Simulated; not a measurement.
Values are calculated unless marked as measured or tabulated.
The mean radii <r> (bohr) of the occupied orbitals of an atom or ion are listed with their occupations. Level of theory: non-relativistic Kohn-Sham, LDA (Slater exchange, Perdew-Wang correlation), spin-unpolarised, spherical densities, point nucleus (a radial shooting solver on a logarithmic mesh with Libxc functionals).

orbital  occ.      <r>
1s          2  0.01468
2s          2  0.06115
2p          6  0.05149
3s          2   0.1507
3p          6   0.1425
3d         10   0.1229
4s          2   0.3132
4p          6   0.3104
4d         10   0.3019
4f         14   0.2801
5s          2   0.5843
5p          6   0.5933
5d          3   0.6108

Name the element and its charge.

Answer. Z = 103, lawrencium, charge +32: Lr32+ in [Xe] 4f14 5d3. The 1s radius gives Z: for a bare nucleus <r> = 1.5/Z, 0.01456 bohr for Z = 103, and screening makes it slightly larger (0.01468 here). The occupations add up to 71, and the charge is Z minus that.

Time and hardware: the calculation behind this took 0.09 s on one thread (processor not recorded).
